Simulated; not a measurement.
Saddle point of C$_{6}$H$_{15}$BO, singlet (C₃H₉B ([CH3][B]([CH3])[CH3]) + C₃H₆O (CC(C)=O) → C₆H₁₅BO ([CH3][B]([CH3])[O][C]([CH3])([CH3])[CH3]); bonds formed: B1–O5, C2–C6; bonds broken: B1–C2), PBE0-D4/def2-TZVP structure:

```
23
angstrom
B -0.9386 0.0186 0.2190
C 0.1632 -1.3330 -0.1728
C -2.0574 -0.0463 -0.9198
C -1.3869 -0.1721 1.7409
O -0.1862 1.3818 0.0831
C 0.8807 0.6913 -0.1705
C 1.3879 0.7013 -1.5796
C 1.9109 0.6083 0.9152
H -0.6119 -2.0243 0.1705
H 1.0562 -1.6039 0.3890
H 0.3170 -1.5265 -1.2324
H -1.6611 0.0599 -1.9349
H -2.6133 -0.9891 -0.8852
H -2.7752 0.7673 -0.7715
H -1.9958 -1.0749 1.8618
H -0.5584 -0.2508 2.4525
H -1.9966 0.6808 2.0557
H 1.8669 1.6773 -1.7213
H 0.5648 0.6261 -2.2878
H 2.1292 -0.0756 -1.7648
H 2.3530 1.6086 0.9877
H 1.4479 0.3807 1.8732
H 2.7036 -0.1056 0.6915
```

Energies are electronic, without zero-point energy. Barriers and step energies count from the start structure reached by relaxing down the imaginary mode; all methods use the PBE0-D4 structures, on which another method's saddle can fall below an end. Program: an electronic-structure code. Basis: def2-TZVPP, with def2-QZVPP for the basis limit. Cores are frozen in the correlated methods. B3LYP uses VWN-RPA correlation. Extrapolation: Hartree–Fock as exp(−7.88 √X), correlation as X^−2.97.

```csv
method,barrier (kcal/mol),step energy (kcal/mol)
SPW92,6.55,-43.76
PBE-D4,18.51,-32.25
BLYP-D4,25.07,-29.56
r2SCAN-D4,19.18,-34.13
B97M-V,23.01,-33.22
PBE0-D4,?,-35.42
B3LYP-D4,25.95,-32.29
r2SCAN0-D4,19.91,-36.56
BHLYP-D4,?,-35.23
CAM-B3LYP-D4,26.11,-35.20
wB97X-V,23.33,-35.42
wB97M-V,21.68,-35.30
B2PLYP,26.13,-32.95
PBE-QIDH,19.19,-38.19
RPA on PBE,?,-35.80
HF,41.95,-29.08
MP2,18.49,-38.05
CCSD,24.91,-36.05
CCSD(T),21.28,-36.42
```

(1) Fill in the withheld barriers. (To be estimated.)

The T1 diagnostic stays at or below 0.013.

Results:

(1) Computed: PBE0-D4 19.59; BHLYP-D4 28.02; RPA on PBE 21.14 kcal/mol. Each is the energy of the saddle less that of the start structure, by the same method.

For comparison, the barrier by CCSD(T) at an estimated basis limit (MP2 extrapolated from triple and quadruple zeta, plus CCSD(T) − MP2 in triple zeta) is 21.73 kcal/mol.

Labels in which every atom is bracketed show which atoms are joined, not bond orders.

For scale, one of the runs: CCSD(T)/def2-TZVPP, 458 basis functions, launched by `dft run in.yaml --threads 4 --pin off --events-out ev --progress --plain --max-ram 66560MiB --backend cuda --devices 0, --max-vram 37GiB`. Hardware: 4 CPU threads of an AMD EPYC 7R13 and a share of one NVIDIA H100, shared host. Wall time 71 s; peak host memory 0.94 GiB.
